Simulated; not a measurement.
The gradient vanishes at this geometry of [SbBr3]+ (point group Cs).

```xyz
4

Sb     0.0549     0.6865     0.0894
Br    -0.0049    -1.8678    -0.2345
Br     2.4785     1.3945     0.3265
Br    -2.5285    -0.2132    -0.1815
```
Charge +1, spin multiplicity 4.

Question: Is this stationary point a minimum or a saddle point for B3LYP (VWN5)/def2-TZVP with def2 ECPs, unrestricted? Give the evidence from the Hessian.

Answer: Minimum. Modes (cm⁻¹): 47, 58, 105, 137, 186, 217. At this level the state lies 56.2 kcal/mol above the end found at multiplicity 2. At this point <S²> = 3.76. Spin–orbit coupling is left out, which matters for heavy atoms.
